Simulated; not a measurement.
Born–Oppenheimer molecular dynamics of BClH5OP (9 atoms, charge 0, multiplicity 1). It starts at the highest image of a converged band. Of that band: The profile has 2 maxima (images 3, 5) with wells between them (image 4): this band takes more than one step, which may be the mechanism or a detour left from its start path. Neighbouring images differ by up to 1.9 eV, so the band resolves the path poorly. A vibrational analysis at the climbing image gives one clearly imaginary mode, 817i cm⁻¹: a first-order saddle point.

Level of theory: RKS B3LYP/def2-SVP.

```yaml
ensemble: NVE (velocity Verlet)
time_step: 0.5 fs
steps_asked: 200
starting_velocities_drawn_for: 100 K
seed: 11424
```

First frame:

```xyz
9
Properties=species:S:1:pos:R:3
B -0.016 0.242 0.091
Cl -0.158 -0.610 2.153
H 1.161 0.243 -0.128
O -0.880 -0.417 -0.723
H -1.812 -0.408 -0.478
P -0.503 2.275 0.430
H -1.732 2.319 1.157
H 0.319 2.696 1.513
H -0.410 0.818 1.427
```

Problem. What does the run give?

Solution. All steps were run.

```json
{
  "steps done": "200",
  "time covered": "100 fs",
  "mean temperature over the second half": "1856 K",
  "spread of the potential energy over the second half": "14.2 meV per atom",
  "mean potential energy of the second half above the start": "-176.6 meV per atom"
}
```

The conserved energy stayed within 0.096 meV per atom of its start (net change -0.026 meV per atom), so the integration is sound. The kinetic energy rose, since the run started high on the potential surface and went downhill. It ends in pieces (BClH2O + H3P), so much of that is their flight and rotation, not heat. A run of 0.1 ps of so small a system gives no equilibrium averages. The orbitals stay closed-shell, which can raise the energy where a bond breaks towards radicals; this wasn't checked here.

Problem. What happens to the structure?

Solution. Between its relaxed ends the band would form B1–P6, Cl2–H9 and break B1–Cl2, P6–H9. These pairs go: B1–P6 2.12 → 4.63 Å, Cl2–H9 1.62 → 5.90 Å, B1–Cl2 2.24 → 1.72 Å, P6–H9 1.77 → 1.48 Å. In the last frame they stand as before the step (other bonds may differ from the relaxed reactants and products). It ends as BClH2O + H3P. Pairs count as bonded within 1.25 times the sum of covalent radii (0.12 Å more for H–H). The details hang on the random start.

Problem. How do temperature and energy run in time?

Solution. 
```csv
time (fs),T (K),potential energy less start (eV),conserved less start (meV/atom)
0,100,0.000,0.00
3,73,0.025,0.02
6,42,0.053,0.02
9,28,0.065,0.02
12,54,0.041,0.02
15,90,0.010,0.02
18,132,-0.029,0.01
21,170,-0.063,0.01
24,218,-0.107,0.04
27,384,-0.257,0.01
30,561,-0.417,-0.02
33,678,-0.523,0.04
36,916,-0.739,-0.03
39,1056,-0.865,0.02
42,1273,-1.062,-0.07
45,1324,-1.107,0.01
48,1389,-1.166,0.00
51,1501,-1.268,-0.01
54,1647,-1.400,0.00
57,1790,-1.530,-0.05
60,1771,-1.512,0.02
63,1874,-1.605,-0.03
66,1926,-1.652,0.02
69,2010,-1.729,-0.08
72,1866,-1.598,-0.02
75,1701,-1.449,0.04
78,1774,-1.515,-0.02
81,1875,-1.606,0.01
84,1984,-1.705,-0.07
87,1881,-1.612,0.01
90,1871,-1.602,0.02
93,1983,-1.704,-0.04
96,2025,-1.742,0.00
99,2072,-1.785,-0.06
```

Time of the run: 4.8 min on 2 threads of Intel(R) Xeon(R) Platinum 8488C (Sapphire Rapids) (shared host), peak memory 0.19 GiB.
